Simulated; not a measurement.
Several settings on one geometry of Cu(CO)(vinyl) (C₃H₃CuO) (that of the charge 0 singlet, r2SCAN-D4/def2-SVP). The program on 4 threads of Arm Neoverse V2 on a shared host; times are rough.

Cartesian coordinates in Å:
```
Cu -0.0922 -0.4060 1.0367
C -0.0971 -0.3773 2.8422
O -0.1036 -0.3534 3.9816
C -0.0921 -0.4223 -0.8574
C 0.1568 0.6533 -1.6332
H -0.3049 -1.3488 -1.4196
H 0.3844 1.6445 -1.2166
H 0.1486 0.6101 -2.7338
```

Totals from different functionals, basis sets or treatments of relativity can't be compared as stabilities.

The 6-31G sets use Cartesian d functions.

The spins typed aren't always the lowest for that charge.

**Question.** Give the basis size and estimate the energy, ⟨S²⟩, dipole and time of these runs.

```json
{"run": "1", "method": "RKS r2SCAN/cc-pVDZ", "charge": "0", "state": "singlet", "further keys": "scf: {lower_state_search: off}; forces asked"}
{"run": "2", "method": "UKS SVWN5/6-31G", "charge": "-1", "state": "doublet", "further keys": "nuclear_model: gaussian; scf: {omitted_lower_state_checks: [starts]}; forces asked"}
{"run": "3", "method": "RKS BHLYP-D3(BJ)/def2-TZVP", "charge": "0", "state": "singlet", "further keys": "final_grid: {core_spheres: 20, valence_spheres: 16, degree: 47}; scf: {lower_state_search: full}; forces asked"}
```

**Answer.** 
```json
{"run": "1", "functions": "114", "energy (Eh)": "-1831.7867", "⟨S²⟩": "–", "dipole (D)": "2.38", "wall time": "2 s"}
{"run": "2", "functions": "71", "energy (Eh)": "-1827.1188", "⟨S²⟩": "0.75", "dipole (D)": "–", "wall time": "1.1 s"}
{"run": "3", "functions": "187", "energy (Eh)": "-1831.7394", "⟨S²⟩": "–", "dipole (D)": "3.58", "wall time": "7 s"}
```

The highest occupied level of an anion often lies above zero with these methods, and sets without diffuse functions describe the outer electron poorly.
